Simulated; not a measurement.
Reactions of C2H3BClF, SMILES `C=C(F)BCl`.

Computed with an electronic-structure code on PBE0-D4/def2-TZVP structures; ΔE is electronic, products minus reactants. CCSD(T)/CBS is the MP2 limit (def2-TZVPP, def2-QZVPP) plus CCSD(T) − MP2 in def2-TZVPP, frozen cores. This one scheme is used for every species. DFT in def2-TZVPP. For Se outer-core shells are correlated without core-valence functions, which leaves a few kJ/mol of doubt a bond. Scalar relativity is left out up to krypton. One conformer a species, not always the lowest. Close contacts that the SMILES don't draw, and that count in the energies: H···Al 1.99 Å in `[AlH2][SiH2][SiH]1C[SiH2]1`.

```json
{"reaction": "`C=C(F)BCl` + SiH₄ → `C=C(F)B[SiH3]` + HCl", "HF/CBS(def2) (eV)": "1.27", "ωB97M-V (eV)": "1.21", "r2SCAN-D4 (eV)": "1.19", "PBE0-D4 (eV)": "1.14", "CCSD(T)/CBS(def2) (eV)": "1.15"}
{"reaction": "`C=C(F)BCl` + H₂ → `C=CBCl` + H–F", "HF/CBS(def2) (eV)": "-1.07", "ωB97M-V (eV)": "-0.90", "r2SCAN-D4 (eV)": "-0.81", "PBE0-D4 (eV)": "-0.92", "CCSD(T)/CBS(def2) (eV)": "-1.04"}
{"reaction": "`C=C(F)BCl` → `FB1CC1Cl`", "HF/CBS(def2) (eV)": "0.44", "ωB97M-V (eV)": "0.21", "r2SCAN-D4 (eV)": "0.24", "PBE0-D4 (eV)": "0.15", "CCSD(T)/CBS(def2) (eV)": "0.27"}
{"reaction": "`C=C(F)BCl` + `[SiH3][SeH]` → `[SiH3][Se]BCl` + `C=CF`", "HF/CBS(def2) (eV)": "-0.38", "ωB97M-V (eV)": "-0.46", "r2SCAN-D4 (eV)": "-0.48", "PBE0-D4 (eV)": "-0.50", "CCSD(T)/CBS(def2) (eV)": "-0.53"}
{"reaction": "`C=C(F)BCl` + CH₃NH₂ → `C=C(F)NC` + `BCl`", "HF/CBS(def2) (eV)": "0.40", "ωB97M-V (eV)": "0.44", "r2SCAN-D4 (eV)": "0.42", "PBE0-D4 (eV)": "0.42", "CCSD(T)/CBS(def2) (eV)": "0.50"}
{"reaction": "`C=C(F)BCl` + `[AlH2][SiH2][SiH]1C[SiH2]1` → `ClB[SiH]1C[SiH2]1` + `C=C(F)[SiH2][AlH2]`", "HF/CBS(def2) (eV)": "0.53", "ωB97M-V (eV)": "0.72", "r2SCAN-D4 (eV)": "0.75", "PBE0-D4 (eV)": "0.79", "CCSD(T)/CBS(def2) (eV)": "0.69"}
{"reaction": "`C=C(F)BCl` + CH₄ → `C=C(F)BC` + HCl", "HF/CBS(def2) (eV)": "1.01", "ωB97M-V (eV)": "0.99", "r2SCAN-D4 (eV)": "1.04", "PBE0-D4 (eV)": "1.00", "CCSD(T)/CBS(def2) (eV)": "0.98"}
{"reaction": "`C=C(F)BCl` + H₂ → `BCl` + `C=CF`", "HF/CBS(def2) (eV)": "-0.19", "ωB97M-V (eV)": "0.09", "r2SCAN-D4 (eV)": "0.18", "PBE0-D4 (eV)": "0.12", "CCSD(T)/CBS(def2) (eV)": "0.08"}
{"reaction": "`C=C(F)BCl` + `CBF` → `CB(F)BCl` + `C=CF`", "HF/CBS(def2) (eV)": "0.56", "ωB97M-V (eV)": "0.58", "r2SCAN-D4 (eV)": "0.59", "PBE0-D4 (eV)": "0.54", "CCSD(T)/CBS(def2) (eV)": "0.55"}
{"reaction": "`C=C(F)BCl` + `OC(F)(F)F` → `FC(F)(F)OBCl` + `C=CF`", "HF/CBS(def2) (eV)": "-1.06", "ωB97M-V (eV)": "-0.96", "r2SCAN-D4 (eV)": "-0.92", "PBE0-D4 (eV)": "-0.89", "CCSD(T)/CBS(def2) (eV)": "-0.95"}
```

Largest T1 diagnostic: 0.015, for `ClB[SiH]1C[SiH2]1`.

Wall times of runs on species here (2 to 14 atoms): PBE0-D4/def2-TZVPP single point (23 runs), 0.05 to 4.8 s each on 2 to 4 threads; B97M-V/def2-TZVPP single point (18 runs), 0.15 to 16 s each on 2 to 4 threads; wB97M-V/def2-TZVPP single point (23 runs), 0.15 to 18 s each on 2 to 4 threads; PBE0-D4/def2-TZVP relaxation (23 runs), 0.15 s to 5.4 min each on 2 to 4 threads, plus one NVIDIA H100 GPU for one of the runs; MP2/def2-QZVPP single point (16 runs), 4.9 to 38 s each on 2 to 4 threads, plus one NVIDIA H100 GPU for one of the runs; PBE0-D4/def2-TZVP vibrational analysis (18 runs), 0.15 s to 3.1 min each on 2 to 4 threads. They ran on various AMD EPYC, Arm Neoverse and Intel Xeon processors (where recorded). Some hosts and some GPUs were shared with other jobs. The program was a development build.
